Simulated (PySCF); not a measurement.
Level of theory: PBE0-D3(BJ)/def2-TZVP run with PySCF 2.14.0. All species are isolated molecules in the gas phase. 

Reference species (SMILES): `C1[Si@H]([SiH2]1)[SiH3]` (neutral, multiplicity 1).

| Quantity | Value |
|---|---|
| LUMO | -0.49 eV |
| dipole moment | 0.45 D |

Changed species: `[SiH2]=C([SiH3])[SiH3]`.

Question: Give the shifts of the LUMO and dipole moment.

Answer: the LUMO falls by 1.47 eV, to -1.96 eV; the dipole moment rises by 1.65 D, to 2.10 D.
